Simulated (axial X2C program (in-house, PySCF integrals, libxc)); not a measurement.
**Which molecule has these constants?**

Computed with an axial X2C code built on PySCF integrals, spin-free (one-electron X2C) or two-component (2c: spin–orbit coupling with atomic mean-field Coulomb and Gaunt terms, which also bring small scalar terms), in Dyall basis sets with cores contracted in-house; open shells are unrestricted.

A two-component PBE0 calculation in a Dyall 3-zeta basis gave Re = 1.995 Å, ωe = 524.4 cm⁻¹, dipole magnitude 3.25 D, Ω = 0.

Problem. Which molecule is it?
A. GaF
B. InF
C. BF
D. NhF

Solution. B. The others have GaF 1.784 Å and 608.9 cm⁻¹ (Ω = 0); NhF 2.191 Å and 430.8 cm⁻¹ (Ω = 0); BF 1.262 Å and 1406.7 cm⁻¹ (Ω = 0).

Each entry is the lowest single determinant of a limited PBE0 search at one distance. De goes to single-determinant-based atoms at the same level (for ions the charge split of lowest energy) and is withheld (n/a) where an atom does not fit its ground term or J level. Main or longest-lived isotopes. Some light 2c atoms are not at their ground J level, so De misses part of their lowering (0.04 eV or less). The functionals have no current term, which raises determinants with orbital currents.

Cost: 4 timed runs behind this (inputs of 2 atoms) took 1.3 to 8.2 s of wall time each, on one thread of Intel Xeon at 2.3 GHz. The hosts were shared, so the times are rough.
